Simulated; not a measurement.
The numbers below are computed, except where a source is named.
The osmium ion Os4+, configuration [Kr] 4d10 4f14 5p6 5d4 6d2 (not the ground configuration). Code: a radial shooting solver on a logarithmic mesh with Libxc functionals. Model: scalar-relativistic Kohn-Sham, r2SCAN, spin-polarised, spherical densities, finite nucleus; open shells are filled with parallel spins first (spin-orbit coupling, left out, can overturn this in heavy ions); meta-GGA in the generalised Kohn-Sham scheme; Fermi nuclear charge, rms radius 5.4126 fm.

Radial electron density D(r) = 4 pi r^2 rho(r):

| r (bohr) | D(r) (e/bohr) | spin D(r) |
|---|---|---|
| 0.0008933 | 7.301 | 0.0000191 |
| 0.00122 | 11.68 | 0.0000300 |
| 0.001654 | 18.14 | 0.0000452 |
| 0.002241 | 27.49 | 0.0000649 |
| 0.003062 | 40.74 | 0.0000862 |
| 0.00415 | 57.19 | 0.0000954 |
| 0.005624 | 75.72 | 0.0000607 |
| 0.007684 | 93.23 | -0.0000942 |
| 0.01041 | 103.4 | -0.000480 |
| 0.01411 | 102.9 | -0.00117 |
| 0.01913 | 95.23 | -0.00167 |
| 0.02613 | 94.37 | 0.00115 |
| 0.03541 | 113.0 | 0.0180 |
| 0.048 | 137.5 | 0.0746 |
| 0.06557 | 134.4 | 0.209 |
| 0.08887 | 111.2 | 0.389 |
| 0.1204 | 117.5 | 0.424 |
| 0.1645 | 127.6 | 0.119 |
| 0.223 | 87.58 | -0.0187 |
| 0.3022 | 69.09 | 0.601 |
| 0.4129 | 81.69 | 0.775 |
| 0.5595 | 54.69 | -0.0438 |
| 0.7583 | 24.78 | 0.877 |
| 1.036 | 15.26 | 3.52 |
| 1.404 | 8.158 | 3.61 |
| 1.903 | 2.359 | 1.60 |
| 2.6 | 0.9717 | 0.935 |
| 3.523 | 0.8143 | 0.814 |
| 4.775 | 0.2503 | 0.250 |
| 6.523 | 0.01617 | 0.0162 |
| 8.841 | 0.0001780 | 0.000178 |

D(r) has 4 maxima, at r = 0.0119, 0.0546, 0.152, 0.403 bohr, and minima at 0.0230, 0.0986, 0.283 bohr, inside which lie 1.90, 11.08, 29.96 electrons.

The calculation behind this took 0.2 s on one thread (processor not recorded).
